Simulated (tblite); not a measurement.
Input of a run (GFN2-xTB geometry optimisation, gas phase (tblite 0.8.0)), started from a force field or distance geometry:
```
{"job": {"kind": "relax", "xc": "GFN2-xTB", "basis": "xTB"}, "charge": 0, "multiplicity": 2}
C      2.690300     0.667300     0.574600
O      1.277600     0.449200     0.444600
C      0.914700    -0.585500    -0.403600
C     -0.362000    -0.976900    -0.326600
C     -1.231800    -0.316500     0.676400
C     -2.418900     0.347900    -0.002400
S     -3.473900     1.165100     1.171300
H      2.917600     1.503800     1.278600
H      3.183800    -0.243300     1.011400
H      3.035300     0.870400    -0.450800
H      1.599600    -1.026700    -1.108100
H     -0.709300    -1.792900    -0.973500
H     -1.690100    -1.139800     1.299400
H     -0.688100     0.341600     1.366700
H     -2.011100     1.100200    -0.728600
H     -3.041300    -0.354900    -0.573200
```

Output (eV, eV/Å):
```
step      E/eV     max force
  0    -612.80849    2.355
  1    -612.95308    0.852
  2    -613.01175    0.806
  3    -613.06348    0.574
  4    -613.09864    0.503
  5    -613.11364    0.298
  6    -613.12391    0.202
  7    -613.12959    0.219
  8    -613.13397    0.150
  9    -613.13660    0.140
 10    -613.13858    0.129
 11    -613.14067    0.115
 12    -613.14338    0.159
 13    -613.14619    0.141
 14    -613.14862    0.133
 15    -613.15083    0.126
 16    -613.15301    0.132
 17    -613.15490    0.132
 18    -613.15635    0.089
 19    -613.15759    0.108
 20    -613.15898    0.149
 21    -613.16055    0.136
 22    -613.16182    0.108
 23    -613.16261    0.083
 24    -613.16328    0.088
 25    -613.16405    0.091
 26    -613.16478    0.072
 27    -613.16530    0.053
 28    -613.16565    0.037
 29    -613.16600    0.065
 30    -613.16645    0.079
 31    -613.16695    0.064
 32    -613.16739    0.045
 33    -613.16778    0.053
 34    -613.16817    0.064
 35    -613.16852    0.061
 36    -613.16878    0.036
 37    -613.16898    0.040
 38    -613.16918    0.047
 39    -613.16942    0.045
 40    -613.16971    0.040
 41    -613.17001    0.041
 42    -613.17032    0.044
 43    -613.17064    0.055
 44    -613.17097    0.055
 45    -613.17127    0.036
 46    -613.17151    0.035
 47    -613.17170    0.030
 48    -613.17186    0.032
 49    -613.17199    0.030
 50    -613.17210    0.031
 51    -613.17220    0.032
 52    -613.17228    0.031
 53    -613.17237    0.026
 54    -613.17248    0.025
 55    -613.17261    0.027
 56    -613.17273    0.022
 57    -613.17283    0.025
 58    -613.17292    0.028
 59    -613.17305    0.033
 60    -613.17324    0.044
 61    -613.17345    0.038
 62    -613.17359    0.026
 63    -613.17366    0.023
 64    -613.17371    0.017
 65    -613.17376    0.018
 66    -613.17381    0.015
 67    -613.17384    0.013
 68    -613.17386    0.013
 69    -613.17389    0.015
 70    -613.17392    0.015
 71    -613.17395    0.013
 72    -613.17397    0.012
 73    -613.17400    0.010
```

Problem. Summarise the run.

Solution. The energy falls by 8.4 kcal/mol over 73 L-BFGS steps, the largest force on an atom goes from 2.35 to 0.010 eV/Å, and the atoms move by 0.176 Å rms after alignment. The bond that changes most is C5–H13 (ends: carbon bonded to 2 C and 2 H; hydrogen on carbon), which shortens by 0.037 Å. Bonds longer at the end by more than 0.005 Å: 4 of 15; shorter: 11. Among the angles that change most is O2–C3–C4, from 115.7° to 122.8°. Among the dihedrals that turn most is H14–C5–C6–H15, from 70° to 60°. The energy never rose by more than 1e-5 eV on the way. The first step brought 40 % of the lowering.

Problem. What are the final bond lengths?

Solution. C1–O2 1.407 Å, O2–C3 1.358 Å, C3=C4 1.330 Å, C4–C5 1.494 Å, C5–C6 1.533 Å, C6–S7 1.795 Å, C1–H8 1.088 Å, C1–H9 1.095 Å, C1–H10 1.095 Å, C3–H11 1.085 Å, C4–H12 1.079 Å, C5–H13 1.093 Å, C5–H14 1.090 Å, C6–H15 1.091 Å, C6–H16 1.092 Å. Numbering counts from 1 in the input's order; the species is `CO/C=C\CC[S]` [radical].

The run took 0.37 s of wall time on one thread of an Arm Neoverse V2, no GPU, on a shared host.

Its GFN2-xTB frequencies are all real (lowest 33 cm⁻¹).

One conformer stands for the species.

All values are computed, not measured.
